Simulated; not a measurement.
Reactions of ClFH4OSi2 (`O[SiH2][SiH](F)Cl`).

Program: an electronic-structure code. Geometries: PBE0-D4/def2-TZVP. ΔE: electronic, gas phase. CBS: MP2 limit from def2 TZ/QZ plus the TZ coupled-cluster correction, frozen cores. This one scheme is used for every species. DFT in def2-TZVPP. No spin–orbit coupling; open shells (•) take unrestricted orbitals. Each species was taken in one conformer, which may not be the lowest.

```tsv
reaction	CCSD(T)/CBS(def2) (kJ/mol)
`O[SiH2][SiH](F)Cl` + `CCF` → `C[C@H](F)[Si@H](F)Cl` + `O[SiH3]`	5
`O[SiH2][SiH](F)Cl` + H₂S → `O[SiH2][SiH](F)S` + HCl	38
`O[SiH2][SiH](F)Cl` + CH₄ → `C[SiH](F)[SiH2]O` + HCl	107
`O[SiH2][SiH](F)Cl` + `OCO` → `OCO[SiH2]O` + `F[SiH2]Cl`	-125
`O[SiH2][SiH](F)Cl` + NH₃ → `N[SiH](F)[SiH2]O` + HCl	39
`O[SiH2][SiH](F)Cl` + SiH₄ → `O[SiH2][SiH]([SiH3])Cl` + H–F	126
`O[SiH2][SiH](F)Cl` → `F[SiH]Cl`• + `O[SiH2]`•	?
`O[SiH2][SiH](F)Cl` + CH₄ → `C[SiH2][SiH](F)Cl` + H₂O	?
`O[SiH2][SiH](F)Cl` + `[OH][AlH2]` → `O[SiH2][O][AlH2]` + `F[SiH2]Cl`	?
`O[SiH2][SiH](F)Cl` + `N=C=O` → `O=C=N[SiH](F)Cl` + `O[SiH3]`	-116
```

Question: Fill in the missing values. (An estimate is asked.)

Answer: The calculation gave: `O[SiH2][SiH](F)Cl` → `F[SiH]Cl`• + `O[SiH2]`•: +338.7 kJ/mol; `O[SiH2][SiH](F)Cl` + CH₄ → `C[SiH2][SiH](F)Cl` + H₂O: +81.5 kJ/mol; `O[SiH2][SiH](F)Cl` + `[OH][AlH2]` → `O[SiH2][O][AlH2]` + `F[SiH2]Cl`: -148.2 kJ/mol.

Largest T1 diagnostic: 0.018, for `N=C=O`.

Wall times of runs on species here (2 to 12 atoms): PBE0-D4/def2-TZVPP single point (25 runs), 0.15 to 9.1 s each; PBE0-D4/def2-TZVP vibrational analysis (18 runs), 0.8 s to 11 min each. They ran on 2 to 4 threads of various AMD EPYC, Arm Neoverse and Intel Xeon processors (where recorded). Some hosts were shared with other jobs. The program was a development build.
